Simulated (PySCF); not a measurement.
Isomers of C8H11FO.

All values: PBE0/pcSseg-1 (PySCF) at GFN2-xTB geometries, gas phase, one conformer each.

(1) Rank by the highest Hirshfeld charge on any atom, lowest value first.
A. `[CH2:1]=[CH:2][C@@H:3]1[CH2:4][C@:5]1([CH2:6][CH3:7])[C:8](=[O:9])[F:10]` with C1–C2–C3–C4 -156°, C4–C5–C6–C7 -80°, C4–C5–C8–O9 166°
B. `[CH2:1]=[C:2]=[CH:3][C@H:4]([CH2:5][F:6])[C:7](=[O:8])[CH2:9][CH3:10]` with C2–C3–C4–C5 -133°, C3–C4–C5–F6 68°, C3–C4–C7–O8 98°, C4–C7–C9–C10 165°
C. `[CH2:1]=[CH:2][C@@H:3]([F:4])[C@H:5]1[CH2:6][C@@H:7]1[CH2:8][CH:9]=[O:10]` with C1–C2–C3–F4 -4°, C2–C3–C5–C6 85°, C6–C7–C8–C9 90°, C7–C8–C9–O10 1°
D. `[CH2:1]=[C:2]([CH3:3])[C:4]1=[CH:5][C@@H:6]([F:7])[CH2:8][O:9][CH2:10]1` with C1–C2–C4–C5 -165°, C4–C5–C6–F7 -139°, C5–C6–C8–O9 50°, C6–C8–O9–C10 -66°, C8–O9–C10–C4 48°

(2) Rank by HOMO–LUMO gap, lowest first.
A. `[CH2:1]=[CH:2][C:3]1([C:4](=[O:5])[F:6])[CH2:7][CH2:8][CH2:9][CH2:10]1` with C1–C2–C3–C4 -95°, C2–C3–C4–O5 -104°, C2–C3–C7–C8 154°, C3–C7–C8–C9 -42°, C7–C8–C9–C10 38°, C8–C9–C10–C3 -20°
B. `[CH2:1]=[CH:2][C@@H:3]1[C@@H:4]([C:5](=[O:6])[F:7])[CH2:8][C@@H:9]1[CH3:10]` with C1–C2–C3–C4 -133°, C3–C4–C5–O6 87°, C2–C3–C4–C5 108°, C3–C4–C8–C9 12°, C4–C8–C9–C10 106°, C2–C3–C9–C8 131°
C. `[CH2:1]=[CH:2][C@@H:3]1[CH2:4][C@:5]1([CH2:6][CH3:7])[C:8](=[O:9])[F:10]` with C1–C2–C3–C4 -156°, C4–C5–C6–C7 -80°, C4–C5–C8–O9 166°
D. `[CH2:1]=[C:2]=[CH:3][C@H:4]([CH2:5][F:6])[C:7](=[O:8])[CH2:9][CH3:10]` with C2–C3–C4–C5 -133°, C3–C4–C5–F6 68°, C3–C4–C7–O8 98°, C4–C7–C9–C10 165°
E. `[CH2:1]=[C:2]([CH3:3])[C:4]1=[CH:5][C@@H:6]([F:7])[CH2:8][O:9][CH2:10]1` with C1–C2–C4–C5 -165°, C4–C5–C6–F7 -139°, C5–C6–C8–O9 50°, C6–C8–O9–C10 -66°, C8–O9–C10–C4 48°

(3) Rank by HOMO energy, lowest first.
A. `[CH2:1]=[CH:2][C@@H:3]([F:4])[C@H:5]1[CH2:6][C@@H:7]1[CH2:8][CH:9]=[O:10]` with C1–C2–C3–F4 -4°, C2–C3–C5–C6 85°, C6–C7–C8–C9 90°, C7–C8–C9–O10 1°
B. `[CH2:1]=[C:2]([CH3:3])[C:4]1=[CH:5][C@@H:6]([F:7])[CH2:8][O:9][CH2:10]1` with C1–C2–C4–C5 -165°, C4–C5–C6–F7 -139°, C5–C6–C8–O9 50°, C6–C8–O9–C10 -66°, C8–O9–C10–C4 48°
C. `[CH2:1]=[C:2]=[CH:3][C@H:4]([CH2:5][F:6])[C:7](=[O:8])[CH2:9][CH3:10]` with C2–C3–C4–C5 -133°, C3–C4–C5–F6 68°, C3–C4–C7–O8 98°, C4–C7–C9–C10 165°
D. `[CH2:1]=[CH:2][C@@:3]1([C:4](=[O:5])[F:6])[CH2:7][CH2:8][C@H:9]1[CH3:10]` with C1–C2–C3–C4 -95°, C2–C3–C4–O5 -100°, C2–C3–C7–C8 132°, C3–C7–C8–C9 -9°, C7–C8–C9–C10 -108°, C2–C3–C9–C8 -132°
E. `[CH2:1]=[CH:2][CH:3]([CH:4]=[CH2:5])[C@H:6]([CH3:7])[C:8](=[O:9])[F:10]` with C1–C2–C3–C4 125°, C2–C3–C4–C5 -119°, C2–C3–C6–C7 70°, C3–C6–C8–O9 -80°

## Answers

(1) D (+0.053 e), C (+0.138 e), B (+0.178 e), A (+0.239 e).

(2) E (5.83 eV), D (6.26 eV), C (6.79 eV), A (7.06 eV), B (7.19 eV).

(3) D (-7.84 eV), E (-7.69 eV), A (-7.44 eV), C (-7.20 eV), B (-6.90 eV).

All values together:

```tsv
SMILES	μ (D)	HOMO (eV)	LUMO (eV)	lowest IAO charge (e)	highest IAO charge (e)	lowest Hirshfeld charge (e)	highest Hirshfeld charge (e)
C=C[C@@]1(C)C[C@@]1(C)C(=O)F	3.54	-7.38	-0.29	-0.417 (C)	+0.601 (C)	-0.223 (O)	+0.229 (C)
C=CC1(C(=O)F)CCCC1	3.09	-7.90	-0.84	-0.384 (O)	+0.610 (C)	-0.217 (O)	+0.241 (C)
C=C=C[C@H](CF)C(=O)CC	2.65	-7.20	-0.94	-0.418 (C)	+0.392 (C)	-0.214 (O)	+0.178 (C)
C=C[C@@]1(C(=O)F)CC[C@H]1C	3.18	-7.84	-0.85	-0.420 (C)	+0.613 (C)	-0.222 (O)	+0.240 (C)
C=C[C@@H]1[C@@H](C(=O)F)C[C@@H]1C	3.45	-7.72	-0.54	-0.420 (C)	+0.613 (C)	-0.225 (O)	+0.239 (C)
C=C[C@@H]1C[C@]1(CC)C(=O)F	3.35	-7.37	-0.58	-0.421 (C)	+0.606 (C)	-0.217 (O)	+0.239 (C)
C=C[C@@H](F)[C@H]1C[C@@H]1CC=O	2.18	-7.44	-0.62	-0.383 (O)	+0.271 (C)	-0.217 (O)	+0.138 (C)
C=C(C)C1=C[C@@H](F)COC1	1.62	-6.90	-1.07	-0.425 (C)	+0.163 (C/H)	-0.141 (O)	+0.053 (C/H)
C=C[C@@H]1CC[C@@H](C(=O)F)C1	2.98	-7.60	-0.46	-0.383 (O)	+0.611 (C)	-0.214 (O)	+0.246 (C)
C=CC(C=C)[C@H](C)C(=O)F	3.02	-7.69	-0.57	-0.420 (C)	+0.606 (C)	-0.219 (O)	+0.244 (C)
```

Conformers: `[CH2:1]=[CH:2][C@@:3]1([CH3:4])[CH2:5][C@@:6]1([CH3:7])[C:8](=[O:9])[F:10]` with C1–C2–C3–C4 -128°, C5–C6–C8–O9 16°; `[CH2:1]=[CH:2][C:3]1([C:4](=[O:5])[F:6])[CH2:7][CH2:8][CH2:9][CH2:10]1` with C1–C2–C3–C4 -95°, C2–C3–C4–O5 -104°, C2–C3–C7–C8 154°, C3–C7–C8–C9 -42°, C7–C8–C9–C10 38°, C8–C9–C10–C3 -20°; `[CH2:1]=[C:2]=[CH:3][C@H:4]([CH2:5][F:6])[C:7](=[O:8])[CH2:9][CH3:10]` with C2–C3–C4–C5 -133°, C3–C4–C5–F6 68°, C3–C4–C7–O8 98°, C4–C7–C9–C10 165°; `[CH2:1]=[CH:2][C@@:3]1([C:4](=[O:5])[F:6])[CH2:7][CH2:8][C@H:9]1[CH3:10]` with C1–C2–C3–C4 -95°, C2–C3–C4–O5 -100°, C2–C3–C7–C8 132°, C3–C7–C8–C9 -9°, C7–C8–C9–C10 -108°, C2–C3–C9–C8 -132°; `[CH2:1]=[CH:2][C@@H:3]1[C@@H:4]([C:5](=[O:6])[F:7])[CH2:8][C@@H:9]1[CH3:10]` with C1–C2–C3–C4 -133°, C3–C4–C5–O6 87°, C2–C3–C4–C5 108°, C3–C4–C8–C9 12°, C4–C8–C9–C10 106°, C2–C3–C9–C8 131°; `[CH2:1]=[CH:2][C@@H:3]1[CH2:4][C@:5]1([CH2:6][CH3:7])[C:8](=[O:9])[F:10]` with C1–C2–C3–C4 -156°, C4–C5–C6–C7 -80°, C4–C5–C8–O9 166°; `[CH2:1]=[CH:2][C@@H:3]([F:4])[C@H:5]1[CH2:6][C@@H:7]1[CH2:8][CH:9]=[O:10]` with C1–C2–C3–F4 -4°, C2–C3–C5–C6 85°, C6–C7–C8–C9 90°, C7–C8–C9–O10 1°; `[CH2:1]=[C:2]([CH3:3])[C:4]1=[CH:5][C@@H:6]([F:7])[CH2:8][O:9][CH2:10]1` with C1–C2–C4–C5 -165°, C4–C5–C6–F7 -139°, C5–C6–C8–O9 50°, C6–C8–O9–C10 -66°, C8–O9–C10–C4 48°; `[CH2:1]=[CH:2][C@@H:3]1[CH2:4][CH2:5][C@@H:6]([C:7](=[O:8])[F:9])[CH2:10]1` with C1–C2–C3–C4 -122°, C5–C6–C7–O8 4°, C2–C3–C4–C5 -135°, C3–C4–C5–C6 -12°, C4–C5–C6–C7 -85°, C5–C6–C10–C3 -40°; `[CH2:1]=[CH:2][CH:3]([CH:4]=[CH2:5])[C@H:6]([CH3:7])[C:8](=[O:9])[F:10]` with C1–C2–C3–C4 125°, C2–C3–C4–C5 -119°, C2–C3–C6–C7 70°, C3–C6–C8–O9 -80°.

Time and hardware: 10 timed runs behind this (PBE0/pcSseg-1 NMR shielding; inputs of 21 atoms) needed 37 s to 2.9 min of wall time each (median 57 s), on one thread of various AMD EPYC and Arm Neoverse processors (where recorded). Some hosts were shared with other jobs, which can slow a run.
